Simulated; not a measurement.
Reactions of `[NH2][GeH]([F])[Cl]`.

Computed with an electronic-structure code on PBE0-D4/def2-TZVP structures; ΔE is electronic, products minus reactants. CCSD(T)/CBS is the MP2 limit (def2-TZVPP, def2-QZVPP) plus CCSD(T) − MP2 in def2-TZVPP, frozen cores. This one scheme is used for every species, atoms too. Functionals use def2-TZVPP. No spin–orbit coupling; open shells (•) take unrestricted orbitals. Spin–orbit coupling would lower the free atoms: a little for Cl, F; clearly for Ge. Bonds to Ge are less sure, by a few kJ/mol each and by 10 to 20 or more in all where they break to atoms, as the def2 sets lack core-valence functions. Scalar relativity is left out up to krypton. One conformer a species, not always the lowest.

```
                                                    reaction  r2SCAN-D4 (kcal/mol)  PBE0-D4 (kcal/mol)  CCSD/CBS(def2) (kcal/mol)  CCSD(T)/CBS(def2) (kcal/mol)
`[NH2][GeH]([F])[Cl]` + SiH₄ → `[NH2][GeH]([F])[SiH3]` + HCl                  16.5                14.9                       16.1                          15.9
                `[NH2][GeH]([F])[Cl]` → HCl + `[NH2][Ge][F]`                  29.0                28.7                       26.7                          26.7
  `[NH2][GeH]([F])[Cl]` + CH₄ → `[CH3][GeH]([NH2])[F]` + HCl                  21.8                20.8                       19.5                          19.5
 `[NH2][GeH]([F])[Cl]` + CH₃SH → `C[S][GeH]([NH2])[F]` + HCl                   6.9                 6.4                        6.9                           6.3
          `[NH2][GeH]([F])[Cl]` → `[NH2][Ge]([F])[Cl]`• + H•                  82.0                82.7                       90.4                          90.0
          `[NH2][GeH]([F])[Cl]` → Cl• + F• + Ge• + 3 H• + N•                 536.7               532.1                      530.0                         539.9
 `[NH2][GeH]([F])[Cl]` + CH₄ → `[CH3][GeH]([NH2])[Cl]` + H–F                  19.9                17.0                       16.9                          16.5
        `[NH2][GeH]([F])[Cl]` + H₂ → `[NH2][GeH2][Cl]` + H–F                  13.7                10.4                       10.4                          11.0
         `[NH2][GeH]([F])[Cl]` + H₂ → `[NH2][GeH2][F]` + HCl                  15.7                14.3                       13.2                          14.1
     `[NH2][GeH]([F])[Cl]` + H–F → `[F][GeH]([F])[Cl]` + NH₃                 -11.7                -9.5                       -8.9                          -8.7
```

Largest T1 diagnostic: 0.014, for `[NH2][Ge][F]`.

Wall-clock times of runs on species here (2 to 11 atoms): PBE0-D4/def2-TZVPP single point (17 runs), 0.05 to 7.5 s each on 2 to 4 threads; CCSD(T)/def2-TZVPP single point (17 runs), 0.1 s to 3 min each on 2 to 4 threads, plus one NVIDIA H100 GPU for 3 of the runs; MP2/def2-QZVPP single point (9 runs), 2.8 to 40 s each on 2 to 4 threads, plus one NVIDIA H100 GPU for 2 of the runs; PBE0-D4/def2-TZVP vibrational analysis (15 runs), 0.15 s to 4.4 min each on 2 to 4 threads. They ran on various AMD EPYC, Arm Neoverse and Intel Xeon processors (where recorded). Some hosts and some GPUs were shared, so the times are rough. The program was a development build.
